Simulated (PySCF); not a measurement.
In(H)(vinyl)(OH) (C2H5InO), SMILES C=[CH][InH][OH].

Coordinates come from a PBE0-D3(BJ)/def2-SVP optimisation. The structure was generated by enumeration; whether it is a known compound was not checked. The def2 effective core potentials stand for the cores of In; spin–orbit coupling is left out. One conformer was computed; it need not be the lowest.

Two levels are set side by side: PBE/def2-TZVP (PySCF) and M06-2X/def2-TZVP (PySCF). Same geometry, gas phase. Differences are taken from unrounded values.

```
quantity                     M06-2X
---------------------------  ------
orbital gap (eV)               8.02
highest occupied level (eV)   -9.02
lowest empty level (eV)       -0.99
dipole moment (D)              2.66
mean polarisability (bohr³)    61.7
```

Q: What does PBE give, and how far is it from M06-2X? (The exact figures need the calculation; the answer reports its results.)

A: 
```tsv
quantity	PBE	PBE minus M06-2X
orbital gap (eV)	4.17	-3.85
highest occupied level (eV)	-6.48	2.54
lowest empty level (eV)	-2.31	-1.31
dipole moment (D)	2.42	-0.24
mean polarisability (bohr³)	66.0	4.3
```

PBE's occupied levels lie high since its potential decays too fast outside the molecule; exact exchange lowers them and widens the gap. Loosely held outer electrons make PBE densities more polarisable. Differences between two approximate levels are no errors against the true value.

Rough cost on one machine, each run with all the roots and properties that it gave: M06-2X against PBE about 4 times.
